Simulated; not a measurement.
Results of a calculation; reference values are marked as such.
U II, configuration [Rn] 5f3 7s1.5 6d0.5 (fractional occupations, a model configuration). Level of theory: scalar-relativistic Kohn-Sham, XLYP, spin-polarised, spherical densities, finite nucleus; open shells are filled with parallel spins first (spin-orbit coupling, left out, can overturn this in heavy ions); Fermi nuclear charge, rms radius 5.8571 fm (a radial shooting solver on a logarithmic mesh with Libxc functionals).

Local quantities along the radius. ELF = 1/(1 + alpha^2) is the electron localisation function; alpha = (tau - tau_W)/tau_unif compares the Pauli kinetic energy density with that of the uniform gas (summed over spins); s = |grad rho|/(2 (3 pi^2)^(1/3) rho^(4/3)) is the reduced gradient; -r V(r) is the screened charge that the Kohn-Sham potential of spin up presents (atomic units); r v_xc is r times the local exchange-correlation potential of spin up (hartree bohr). tau is taken from the large components.

r (bohr),ELF,alpha,s,-r V(r),r v_xc
0.0006411,1.000,0.01793,1.177,91.65,-0.1426
0.0007524,1.000,0.01886,1.079,91.58,-0.1513
0.0008829,1.000,0.02000,0.9924,91.49,-0.1614
0.001028,1.000,0.02131,0.9213,91.39,-0.1726
0.001206,0.999,0.02301,0.8570,91.27,-0.1860
0.001416,0.999,0.02511,0.8027,91.13,-0.2014
0.001661,0.999,0.02776,0.7574,90.96,-0.2188
0.001949,0.999,0.03113,0.7207,90.77,-0.2383
0.002288,0.999,0.03550,0.6918,90.55,-0.2599
0.002684,0.998,0.04124,0.6705,90.29,-0.2834
0.003125,0.998,0.04851,0.6569,90.00,-0.3075
0.003667,0.997,0.05894,0.6495,89.65,-0.3343
0.004304,0.995,0.07360,0.6491,89.25,-0.3621
0.00505,0.991,0.09479,0.6556,88.78,-0.3903
0.005927,0.984,0.1263,0.6689,88.25,-0.4181
0.006955,0.970,0.1746,0.6881,87.63,-0.4444
0.008162,0.941,0.2502,0.7115,86.93,-0.4684
0.009502,0.884,0.3629,0.7332,86.17,-0.4880
0.01115,0.770,0.5463,0.7465,85.26,-0.5051
0.01309,0.602,0.8126,0.7337,84.22,-0.5190
0.01536,0.438,1.132,0.6743,83.05,-0.5316
0.01802,0.346,1.373,0.5607,81.73,-0.5476
0.02115,0.347,1.371,0.4230,80.25,-0.5785
0.02482,0.436,1.137,0.3186,78.61,-0.6377
0.02889,0.570,0.8680,0.2814,76.88,-0.7135
0.0339,0.691,0.6688,0.3003,74.85,-0.7920
0.03978,0.743,0.5876,0.3554,72.61,-0.8537
0.04669,0.715,0.6313,0.4230,70.13,-0.8909
0.05479,0.593,0.8282,0.4717,67.43,-0.9033
0.0643,0.425,1.164,0.4500,64.49,-0.9019
0.07545,0.350,1.363,0.3333,61.33,-0.9188
0.08784,0.426,1.162,0.2233,58.16,-1.001
0.1031,0.595,0.8257,0.2111,54.65,-1.128
0.121,0.700,0.6547,0.2883,50.95,-1.219
0.142,0.668,0.7056,0.3984,47.09,-1.236
0.1666,0.475,1.050,0.4622,43.12,-1.190
0.1955,0.309,1.495,0.3533,39.06,-1.143
0.2294,0.391,1.249,0.1754,35.05,-1.236
0.2671,0.605,0.8087,0.1704,31.31,-1.408
0.3134,0.715,0.6320,0.2839,27.46,-1.499
0.3678,0.667,0.7061,0.4335,23.85,-1.463
0.4316,0.472,1.057,0.5477,20.55,-1.340
0.5065,0.314,1.479,0.4861,17.56,-1.228
0.5944,0.408,1.203,0.3294,14.91,-1.252
0.6975,0.609,0.8005,0.3374,12.54,-1.342
0.812,0.637,0.7553,0.4461,10.48,-1.347
0.9529,0.514,0.9729,0.5540,8.579,-1.287
1.118,0.392,1.246,0.5720,6.979,-1.220
1.312,0.412,1.196,0.5273,5.677,-1.192
1.54,0.529,0.9445,0.5541,4.629,-1.178
1.807,0.580,0.8517,0.6863,3.781,-1.126
2.121,0.490,1.019,0.8793,3.114,-1.034
2.469,0.328,1.430,1.055,2.636,-0.9365
2.897,0.219,1.889,1.154,2.275,-0.8508
3.4,0.227,1.848,1.212,2.021,-0.7820
3.99,0.334,1.412,1.430,1.825,-0.7053
4.682,0.458,1.088,1.955,1.663,-0.6117
5.494,0.476,1.050,2.947,1.534,-0.5166
6.448,0.339,1.395,4.803,1.458,-0.4529
7.506,0.138,2.503,8.448,1.432,-0.4311
8.809,0.023,6.544,17.26,1.235,-0.2349
10.34,0.002,24.18,39.46,1.136,-0.1359

On this mesh the ELF has minima near r = 0.018, 0.075, 0.20, 0.51, 1.1, 2.9 bohr, which separate the shells, and maxima near 0.040 (0.74), 0.12 (0.70), 0.31 (0.71), 0.81 (0.64), 1.8 (0.58), 5.5 (0.48).

Cost: the calculation behind this took 0.44 s of wall time on one thread (processor not recorded).
